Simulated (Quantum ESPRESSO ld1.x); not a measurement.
The nuclear charge of the uranium ion U+ is varied continuously with 91 electrons held in [Rn] 5f3 7s2. All-electron calculation, Dirac Kohn-Sham, PBEsol, spin-unpolarised, spherical densities, point nucleus; open shells fill j = l - 1/2 first. Program: ld1.x of Quantum ESPRESSO 7.5. By the Hellmann-Feynman theorem dE/dZ = E(electron-nucleus)/Z, the electronic potential at the nucleus.

| Z | E (hartree) | E(electron-nucleus)/Z (hartree) | HOMO | e(HOMO) (eV) | <r> HOMO (bohr) |
|---|---|---|---|---|---|
| 91.5 | -27683.65 | -780.569 | 5f5/2 | -5.023 | 1.579 |
| 91.75 | -27879.26 | -784.347 | 5f5/2 | -7.835 | 1.507 |
| 92 | -28075.82 | -788.136 | 7s1/2 | -9.941 | 3.685 |
| 92.25 | -28273.33 | -791.937 | 7s1/2 | -11.725 | 3.568 |
| 92.5 | -28471.79 | -795.752 | 7s1/2 | -13.591 | 3.462 |
| 92.75 | -28671.21 | -799.580 | 7s1/2 | -15.535 | 3.365 |
| 93 | -28871.58 | -803.423 | 7s1/2 | -17.553 | 3.276 |

The central difference of E at Z = 92 is -788.138 hartree, to compare with the third column; the second derivative is -15.2 hartree.

Time and hardware: 7 timed runs behind this needed 1.3 to 2 s of wall time each (median 1.7 s), on one thread (processor not recorded).
